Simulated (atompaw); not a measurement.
zirconium (Zr): PAW (atompaw) pseudisation with LDA (PW92), scalar-relativistic reference atom.

```
Element                 : Zr
Generator               : atompaw 4.2.0.5
Type                    : PAW
Functional              : LDA (PW92)
Relativity              : scalar-relativistic
Frozen core             : [Ar] 3d10 4s2
Valence charge          : 10
Reference configuration : 4p6 4d2 5s2 5p0
Partial waves           : 5s (bound); 5s channel at 4.65 Ry; 4p (bound); 5p (bound, empty); 4d (bound); 4d channel at 0.35 Ry
Local potential         : bessel scheme, radius 2.00 bohr
Core correction         : smooth core density matched at 2.70 bohr
Augmentation charge     : besselshape compensation charge, radius 2.55 bohr; PAW radius 3.00 bohr; waves and projectors: bloechl
```

(1) Estimate the cutoffs (Ry, on a coarse ladder) from which the occupation-weighted sum of valence levels, in a spherical-Bessel basis at the reference potential, stays within 10 and 1 mRy of its value at 400 Ry.

(2) What does a ghost test show?

(3) Is the overlap operator S = 1 + Σ q|β⟩⟨β| positive definite (Bessel basis up to 400 Ry)?

Answers

(1) 18 Ry and 25 Ry.

(2) No extra level below or beside the all-electron valence levels (s, p, d, f tested).

(3) Yes: its lowest eigenvalue is 0.51 (s channel).

Time and hardware: the atompaw run behind this took 3.6 s of wall time on one thread (processor not recorded).
